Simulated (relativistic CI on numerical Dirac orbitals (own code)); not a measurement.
Radial Dirac CI calculation of Lr+.

Command:

```sh
python run_levels.py task.json out
```

Input:

```
atom Lr  Z=103  charge=1  electrons=102
nucleus A=266  rms_radius_fm=5.9465
hamiltonian dirac-coulomb  breit=on  qed=on  c_scale=1
orbitals kli  potential=per-configuration
slater_scale 1
correlation none
mixing on
grid step=0.0125 r_max=161.8
scf mixing=0.4 start=green max_iterations=150 tolerance=2e-08 node_fill=0.05
configurations
  [Rn] 5f14 7s2
end
```

Output:

```
SCF 1: [Rn] 5f14 7s2
 iter      energy (Ha)   residual   last orbital (Ha)
    1    -37660.722739   2.71e+00     -0.88955
    2    -37702.669311   1.13e+00     -0.55402
    3    -37705.849524   5.06e-01     -0.50460
    4    -37706.674766   1.31e-01     -0.49245
    5    -37706.692835   2.99e-02     -0.48713
    6    -37706.689622   2.57e-02     -0.48584
    7    -37706.697261   3.47e-03     -0.48793
    8    -37706.697266   3.11e-03     -0.48784
    9    -37706.696708   2.81e-04     -0.48760
   10    -37706.696649   8.55e-06     -0.48758
   11    -37706.696651   3.65e-06     -0.48758
   12    -37706.696650   1.56e-06     -0.48758
   13    -37706.696650   9.69e-08     -0.48758
   14    -37706.696650   3.15e-09     -0.48758
orbital energies (Ha): 5d3/2 -6.4996  5d5/2 -5.8747  5f5/2 -0.8412  5f7/2 -0.7453  6s -2.9370  6p1/2 -1.9807  6p3/2 -1.2969  7s -0.4876
configuration averages (Ha): Dirac-Coulomb, Breit, QED
  7s2                         -37706.696650   57.320532   41.202614
levels: no., configuration, term, J, E (cm-1), weight
   1 7s2                    1S   0                0.0  1.00
lowest total energy -37608.173504 Ha
end: converged
```
